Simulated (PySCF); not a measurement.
**Relativistic effects on the NMR shieldings of SMILES C[Te]/C=C/CC#N, C₅H₇NTe**

Atom-mapped SMILES (the numbers label the heavy atoms): `[CH3:1][Te:2]/[CH:3]=[CH:4]/[CH2:5][C:6]#[N:7]`. Each H is labelled by its parent atom.

[PySCF 2.14 with density-fitted X2C routines: GIAO shieldings; PBE/pcSseg-1 (x2c-TZVPall-2c with s functions decontracted on Te), isolated molecule, finite nuclei, structure from GFN2-xTB] The geometry comes from tight binding; its bonds to heavy atoms can be off by up to a tenth of an ångström.

Equivalent atoms are averaged.

Isotropic shieldings, SFX2C-1e:
```json
{"atoms": "Te2", "σ (ppm)": "2347"}
{"atoms": "N7", "σ (ppm)": "-31.8"}
{"atoms": "C1", "σ (ppm)": "179.1"}
{"atoms": "C3", "σ (ppm)": "40.8"}
{"atoms": "C4", "σ (ppm)": "56.4"}
{"atoms": "C5", "σ (ppm)": "154.8"}
{"atoms": "C6", "σ (ppm)": "65.5"}
{"atoms": "H(C1)", "σ (ppm)": "30.01"}
{"atoms": "H(C3)", "σ (ppm)": "24.96"}
{"atoms": "H(C4)", "σ (ppm)": "26.33"}
{"atoms": "H(C5)", "σ (ppm)": "28.46"}
```

Problem. What does spin–orbit coupling add to each value?

Solution. 
```csv
atoms,place against the nearest atom past Zn,spin change,"σ, full (ppm)"
Te2,itself,+1097,3444
N7,5 bonds away,+0.9,-30.8
C1,bonded,+21.3,200.4
C3,bonded,+27.2,67.9
C4,2 bonds away,-0.9,55.4
C5,3 bonds away,-0.7,154.1
C6,4 bonds away,-0.1,65.3
H(C1),2 bonds away,-0.50,29.51
H(C3),2 bonds away,-0.43,24.53
H(C4),3 bonds away,-0.06,26.27
H(C5),4 bonds away,+0.02,28.48
```

Spin change: spin–orbit X2C less spin-free X2C; at a heavy nucleus it also holds the spin-dependent field terms, which shield all compounds of the element alike (a few ppm at F already). Among H and C the largest spin change is at C3 (bonded): shielded by 27.2 ppm, so its chemical shift falls against a spin-free estimate.

Problem. How much does spin–orbit coupling lower the total energy, and what happens to the HOMO–LUMO gap?

Solution. With screened-nuclear spin–orbit coupling the energy falls by 29.4 eV, nearly all of it in the cores of the heavy atoms; the gap goes from 3.53 to 3.52 eV.

Time and hardware: of two timed runs behind this (inputs of 14 atoms), the shorter took 69 s of wall time and the longer 3 min, on one thread of Arm Neoverse N1. The hosts were shared with other jobs.
